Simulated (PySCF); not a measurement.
Isomers of C7H4ClNO, mass 152.998 u with the commonest isotopes. Theory: PBE0/pcSseg-1 in PySCF (dipole) on a GFN2-xTB geometry, gas phase. One conformer each, none proved a minimum here; rigid rotors.

Question: Order these by rotational constant A, smallest first.
A. `o1c2c(Cl)cccc2cn1`
B. `ClC1=CC2=C(C=C1)ON=C2`
C. `Clc1cc2ccoc2cn1`

Answer: A (1830 MHz), B (3554 MHz), C (3664 MHz).

Question: Order these by rotational constant C, smallest first.
A. `Clc1cccc2cnoc12`
B. `Clc1ccc2oncc2c1`
C. `Clc1cc2ccoc2cn1`

Answer: B (595.6 MHz), C (610.2 MHz), A (713.9 MHz).

Question: Order these by dipole moment, largest first.
A. `c12c(cc(cc2)Cl)cno1`
B. `Clc1cccc2cnoc12`
C. `Clc1cc2ccoc2cn1`

Answer: C (4.28 D), B (3.96 D), A (1.37 D).

```tsv
SMILES	point group	Ia (u·Å²)	Ib (u·Å²)	Ic (u·Å²)	κ	μa (D)	μb (D)	μc (D)
Clc1ccc2oncc2c1	Cs	142.19	706.38	848.57	-0.92	1.33	0.30	0.00
Clc1cc2ccoc2cn1	Cs	137.92	690.31	828.23	-0.92	3.80	1.97	0.00
Clc1cccc2cnoc12	Cs	276.10	431.84	707.94	-0.18	0.98	3.84	0.00
```

Timing: 3 timed runs behind this (PBE0/pcSseg-1 NMR shielding; inputs of 14 atoms) took 25 to 66 s of wall time each, on one thread of Arm Neoverse V1 or Arm Neoverse V2 (where recorded). Some hosts were shared with other jobs, which can slow a run.
